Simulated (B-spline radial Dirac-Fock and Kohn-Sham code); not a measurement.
**U: scattering cross sections and density moments**

System: the U atom in the configuration 1s2 2s2 2p6 3s2 3p6 3d10 4s2 4p6 4d10 4f14 5s2 5p6 5d10 5f3 6s2 6p6 6d3 (not the ground configuration).

Input file task.json (cfg lists n, l and occupation; rrms is the nuclear radius in fm):

```json
{"items": [{
  "Z": 92,
  "q": 0,
  "cfg": [[1, 0, 2], [2, 0, 2], [2, 1, 6], [3, 0, 2], [3, 1, 6], [3, 2, 10], [4, 0, 2], [4, 1, 6], [4, 2, 10], [4, 3, 14], [5, 0, 2], [5, 1, 6], [5, 2, 10], [5, 3, 3], [6, 0, 2], [6, 1, 6], [6, 2, 3]],
  "A": 238,
  "rrms": 5.8571,
  "do": ["scatter"],
  "s": [0.0, 0.05, 0.1, 0.15, 0.2, 0.25, 0.3, 0.35, 0.4, 0.45, 0.5, 0.6, 0.7, 0.8, 0.9, 1.0, 1.1, 1.2, 1.4, 1.6, 1.8, 2.0, 2.5, 3.0, 3.5, 4.0, 5.0, 6.0],
  "pz": [0, 0.1, 0.2, 0.3, 0.4, 0.5, 0.6, 0.8, 1.0, 1.2, 1.4, 1.6, 1.8, 2.0, 2.5, 3.0, 4.0, 5.0, 7.0, 10.0, 15.0, 20.0, 30.0, 40.0, 60.0, 100.0],
  "hv_scatter": [2000, 5000, 8047.8, 17479.3, 20000, 50000, 200000, 500000]
}]}
```

Launch: `python xray_run.py task.json out`

Method: configuration-average Dirac-Fock orbitals. Computed with a radial B-spline solver.

| Property | Result |
| --- | --- |
| Sum of ⟨r⟩ | 58.41 bohr |
| Sum of ⟨r²⟩ | 104.6 bohr² |
| Sum of ⟨1/r⟩ | 786.46 per bohr |
| Langevin diamagnetic susceptibility | -82.8 × 10⁻⁶ cm³/mol |
| Lamb shielding (α²/3)Σ⟨1/r⟩ | 13960 ppm |

Coherent scattering is the Thomson cross section weighted by f₀², without anomalous dispersion; incoherent scattering is Klein-Nishina weighted by S. The Lamb formula is the non-relativistic shielding expression. Electron correlation is left out.

```
hν (keV)  coherent (b)  incoherent (b)  incoherent per electron (b)
       2          4874           4.034                       0.0438
       5          3493           10.20                        0.111
  8.0478          2584           14.90                        0.162
 17.4793          1247           24.50                        0.266
      20          1063           26.17                        0.285
      50         303.5           35.79                        0.389
     200         29.79           34.30                        0.373
     500         5.536           25.84                        0.281
```

Incoherent scattering overtakes coherent scattering between 50 and 200 keV.
